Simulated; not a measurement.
A set of 12 reactions (substitution), with CCSD(T)/CBS values in kJ/mol:

| reaction | ΔE |
| --- | --- |
| `CNCOC` + `CCCCS` → `CCCCSC` + `COCN` | -24.5 |
| `CN(C)[SiH](N)F` + `BN` → `BNC` + `CN[SiH](N)F` | 2.9 |
| `[CH3][GeH2][CH]=N` + CH₃OH → `COC=N` + `[CH3][GeH3]` | -27.2 |
| `C[CH](C)[AlH][OH]` + `[OH][Cd][OH]` → `CC(C)[O][Cd][OH]` + `[OH][AlH2]` | 50.3 |
| `CN([SiH3])[SiH2]O` + `CPC` → `CP(C)C` + `O[SiH2]N[SiH3]` | -69.8 |
| `BCB(C)C` + HCl → `CB(C)CCl` + BH₃ | 90.8 |
| `[CH3][GeH2][CH2]Cl` + `ClB[SeH]` → `C[Se]BCl` + `Cl[CH2][GeH3]` | 35.2 |
| `CBS[SiH2]C` + `CNP` → `CN(C)P` + `BS[SiH2]C` | 69.7 |
| `CSBO` + `O[SiH](F)S[SiH2]Cl` → `CO[SiH](F)S[SiH2]Cl` + `OBS` | 44.4 |
| `OCB(O)O` + `NBO` → `OBNCO` + `OBO` | 54.9 |
| `[CH3][Sn]([F])([F])[I]` + `C[S][Zn][SH]` → `C[S][Zn][S]C` + `[F][SnH]([F])[I]` | 79.7 |
| `CCCC(C)=O` + `O[SiH](O)F` → `CO[SiH](O)F` + `CCCC=O` | 84.1 |

Program: an electronic-structure code. Geometries: PBE0-D4/def2-TZVP. ΔE: electronic, gas phase. CBS: MP2 limit from def2 TZ/QZ plus the TZ coupled-cluster correction, frozen cores. This one scheme is used for every species. DFT in def2-TZVPP. B3LYP here is the variant with VWN-RPA as its local correlation; programs differ in this. def2 core potentials past Kr. For Cd, Ge, I, Se, Sn outer-core shells are correlated without core-valence functions, which leaves a few kJ/mol of doubt a bond. Scalar relativity is left out up to krypton. Each species was taken in one conformer, which may not be the lowest.

Q: Give the mean, mean absolute and largest difference (level minus CCSD(T)/CBS, kJ/mol) for: PBE-D4, B3LYP-D4, ωB97M-V, B2PLYP, r2SCAN, B3LYP, HF/def2-TZVPP, MP2/def2-TZVPP, CCSD/def2-TZVPP, CCSD(T)/def2-TZVPP, MP2/def2-QZVPP, SCS-MP2/def2-QZVPP, HF/CBS(def2), CCSD/CBS(def2). (Estimate.)

A: Computed: 
```json
{"level": "PBE-D4", "mean": "-2.0", "mean absolute": "4.3", "largest": "-12.3"}
{"level": "B3LYP-D4", "mean": "-3.3", "mean absolute": "4.5", "largest": "-10.7"}
{"level": "ωB97M-V", "mean": "-1.2", "mean absolute": "2.5", "largest": "-10.0"}
{"level": "B2PLYP", "mean": "-2.7", "mean absolute": "3.6", "largest": "-10.5"}
{"level": "r2SCAN", "mean": "-1.9", "mean absolute": "3.8", "largest": "-17.7"}
{"level": "B3LYP", "mean": "-3.8", "mean absolute": "5.5", "largest": "-13.2"}
{"level": "HF/def2-TZVPP", "mean": "-6.9", "mean absolute": "9.1", "largest": "-16.7"}
{"level": "MP2/def2-TZVPP", "mean": "0.6", "mean absolute": "2.0", "largest": "3.6"}
{"level": "CCSD/def2-TZVPP", "mean": "-0.9", "mean absolute": "2.7", "largest": "-5.5"}
{"level": "CCSD(T)/def2-TZVPP", "mean": "-1.0", "mean absolute": "2.6", "largest": "-6.3"}
{"level": "MP2/def2-QZVPP", "mean": "1.1", "mean absolute": "2.6", "largest": "5.0"}
{"level": "SCS-MP2/def2-QZVPP", "mean": "-1.4", "mean absolute": "1.6", "largest": "-5.0"}
{"level": "HF/CBS(def2)", "mean": "-7.1", "mean absolute": "9.2", "largest": "-17.4"}
{"level": "CCSD/CBS(def2)", "mean": "0.1", "mean absolute": "0.9", "largest": "1.7"}
```

The largest T1 diagnostic in the set is 0.017, for `[OH][Cd][OH]` (customary mark 0.02).

CCSD(T)/CBS is a level of theory with its own doubt, and the functionals carry their triple-zeta basis error, so these figures describe this set and don't rank the functionals.

Wall times of runs on species here (2 to 18 atoms): PBE-D4/def2-TZVPP single point (48 runs), 0.25 to 13 s each on 2 to 4 threads, plus one NVIDIA H100 GPU for 8 of the runs; B3LYP-D4/def2-TZVPP single point (48 runs), 0.25 to 10 s each on 2 to 4 threads, plus one NVIDIA H100 GPU for 8 of the runs; wB97M-V/def2-TZVPP single point (48 runs), 0.8 to 18 s each on 2 to 4 threads, plus one NVIDIA H100 GPU for 8 of the runs; MP2/def2-QZVPP single point (35 runs), 1.9 to 45 s each on 2 to 4 threads, plus one NVIDIA H100 GPU for 7 of the runs; PBE0-D4/def2-TZVP relaxation (48 runs), 0.65 s to 2.8 min each on 2 to 4 threads, plus one NVIDIA H100 GPU for 9 of the runs; PBE0-D4/def2-TZVP vibrational analysis (32 runs), 1.5 s to 4.7 min each on 2 to 4 threads, plus one NVIDIA H100 GPU for 2 of the runs. They ran on various AMD EPYC, Arm Neoverse and Intel Xeon processors (where recorded). Some hosts and some GPUs were shared with other jobs. The program was a development build.
